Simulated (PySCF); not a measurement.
Isomers of C3H7FO2Si2.

All values: PBE0/pcSseg-1 (PySCF) at GFN2-xTB geometries, gas phase, one conformer each.

(1) Rank by the lowest Hirshfeld charge on any atom, lowest value first.
A. `[F:1][C:2]1=[CH:3][C@@H:4]([O:5][SiH3:6])[O:7][SiH2:8]1` with C3–C4–O5–Si6 85°
B. `[CH2:1]=[CH:2][Si@:3]([OH:4])([CH:5]=[O:6])[SiH2:7][F:8]` with C1–C2–Si3–O4 -2°, C2–Si3–O4–H -88°, C2–Si3–C5–O6 116°, C2–Si3–Si7–F8 61°
C. `[CH2:1]=[CH:2][C@@H:3]1[O:4][Si@H:5]([F:6])[O:7][SiH2:8]1` with C1–C2–C3–O4 16°

(2) Rank by the highest Hirshfeld charge on any atom, highest value first.
A. `[F:1][C:2]1=[CH:3][C@@H:4]([O:5][SiH3:6])[O:7][SiH2:8]1` with C3–C4–O5–Si6 85°
B. `[CH3:1][O:2][Si@@H:3]1[CH:4]=[C:5]([F:6])[SiH2:7][O:8]1` with C1–O2–Si3–C4 173°
C. `[CH2:1]=[CH:2][Si@:3]([OH:4])([CH:5]=[O:6])[SiH2:7][F:8]` with C1–C2–Si3–O4 -2°, C2–Si3–O4–H -88°, C2–Si3–C5–O6 116°, C2–Si3–Si7–F8 61°
D. `[CH2:1]=[CH:2][C@@H:3]1[O:4][Si@H:5]([F:6])[O:7][SiH2:8]1` with C1–C2–C3–O4 16°

(3) Rank by HOMO energy, highest first.
A. `[CH2:1]=[CH:2][Si@:3]([OH:4])([CH:5]=[O:6])[SiH2:7][F:8]` with C1–C2–Si3–O4 -2°, C2–Si3–O4–H -88°, C2–Si3–C5–O6 116°, C2–Si3–Si7–F8 61°
B. `[CH3:1][O:2][Si@@H:3]1[CH:4]=[C:5]([F:6])[SiH2:7][O:8]1` with C1–O2–Si3–C4 173°
C. `[CH2:1]=[CH:2][C@@H:3]1[O:4][Si@H:5]([F:6])[O:7][SiH2:8]1` with C1–C2–C3–O4 16°

## Answers

(1) C (-0.316 e), B (-0.303 e), A (-0.227 e).

(2) D (+0.537 e), B (+0.457 e), A (+0.415 e), C (+0.350 e).

(3) A (-7.02 eV), C (-7.31 eV), B (-7.92 eV).

All values together:

```
                      SMILES  μ (D)  HOMO (eV)  LUMO (eV)  lowest IAO charge (e)  highest IAO charge (e)  lowest Hirshfeld charge (e)  highest Hirshfeld charge (e)
C=C[C@@H]1O[Si@H](F)O[SiH2]1   2.56      -7.31      -0.18             -0.887 (O)             +1.550 (Si)                   -0.316 (O)                   +0.537 (Si)
FC1=C[C@@H](O[SiH3])O[SiH2]1   0.77      -7.94      -0.43             -0.654 (O)             +0.989 (Si)                   -0.227 (O)                   +0.415 (Si)
     C=C[Si@](O)(C=O)[SiH2]F   1.75      -7.02      -1.87             -0.791 (O)             +0.935 (Si)                   -0.303 (O)                   +0.350 (Si)
    CO[Si@@H]1C=C(F)[SiH2]O1   1.80      -7.92      -0.57             -0.906 (O)             +1.324 (Si)                   -0.321 (O)                   +0.457 (Si)
```

Conformers: `[CH2:1]=[CH:2][C@@H:3]1[O:4][Si@H:5]([F:6])[O:7][SiH2:8]1` with C1–C2–C3–O4 16°; `[F:1][C:2]1=[CH:3][C@@H:4]([O:5][SiH3:6])[O:7][SiH2:8]1` with C3–C4–O5–Si6 85°; `[CH2:1]=[CH:2][Si@:3]([OH:4])([CH:5]=[O:6])[SiH2:7][F:8]` with C1–C2–Si3–O4 -2°, C2–Si3–O4–H -88°, C2–Si3–C5–O6 116°, C2–Si3–Si7–F8 61°; `[CH3:1][O:2][Si@@H:3]1[CH:4]=[C:5]([F:6])[SiH2:7][O:8]1` with C1–O2–Si3–C4 173°.

Run times: 4 timed runs behind this (PBE0/pcSseg-1 NMR shielding; inputs of 15 atoms) took 31 to 47 s of wall time each, on one thread of Arm Neoverse N1 or Arm Neoverse V1. The hosts were shared, so the times are rough.
